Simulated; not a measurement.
All-electron calculation, Dirac Kohn-Sham, PBE, spin-unpolarised, spherical densities, finite nucleus; open shells are shared between the two j in proportion to 2j + 1; Fermi nuclear charge, rms radius of each element as measured or else 0.836 A^(1/3) + 0.57 fm. Program: a radial shooting solver on a logarithmic mesh with Libxc functionals. Each species is in its NIST ground configuration. Rank Pt4+, Tl4+, Os4+, Bi4+, Au4+, Rn4+, Hf4+, Po4+, W4+, Ta4+, At4+, Re4+, Ir4+, Pb4+, Hg4+ by mean radius of the outermost orbital (bohr), largest first.

Answer. At4+ 2.23, Rn4+ 2.14, Bi4+ 1.95, Po4+ 1.89, Ta4+ 1.75, W4+ 1.68, Re4+ 1.61, Os4+ 1.55, Ir4+ 1.50, Pt4+ 1.45, Au4+ 1.40, Hg4+ 1.36, Hf4+ 1.33, Tl4+ 1.31, Pb4+ 1.28.

Timing: 30 timed runs behind this needed 0.13 to 0.17 s of wall time each (median 0.15 s), on one thread (processor not recorded).
